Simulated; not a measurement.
# Worked example: CH8O2Si2 + CH5GaO3 → CH8O3Si2 + CH5GaO2

Gas-phase species: CH8O2Si2 `C[SiH](O)[SiH2]O`, singlet; CH5GaO3 `C[O][Ga]([OH])[OH]`, singlet; CH8O3Si2 `C[SiH](O)[SiH](O)O`, singlet; CH5GaO2 `C[O][GaH][OH]`, singlet. The partners trade H for OH: Si–H and Ga–OH bonds give way to Si–OH and Ga–H.

Shapes, held fixed at every level: PBE0-D4/def2-TZVP. Flexible molecules stand in one conformer, not always the lowest. Programs: an electronic-structure code. Electronic energies: no zero-point or thermal term.

At CCSD(T)/def2-TZVPP; 1 Eh = 2625.50 kJ/mol:

```
 species   energy (Eh)
CH8O2Si2   -771.319004
 CH5GaO3  -2189.988190
CH8O3Si2   -846.516645
 CH5GaO2  -2114.813751
```

Question: Work out ΔE of the reaction at this level.

Answer: 
1. Products less reactants: (-846.516645) + (-2114.813751) − [(-771.319004) + (-2189.988190)] = -0.023202 Eh = -60.9 kJ/mol.

Other levels give -71.2 (wB97M-V/def2-TZVPP) to -60.5 kJ/mol (MP2/def2-TZVPP). No measured value is set beside it here. Relativity is left out for Ga. Outer-core shells of Ga are correlated, in sets that cover them unevenly.

Timing: 26 timed runs behind this (inputs of 9 to 14 atoms) took 2.4 s to 4.4 min of wall time each (median 4.7 s), on 2 to 4 threads of various AMD EPYC and Arm Neoverse processors, plus one NVIDIA H100 GPU for 8 of the runs. The hosts and some GPUs were shared with other jobs. The program was a development build.
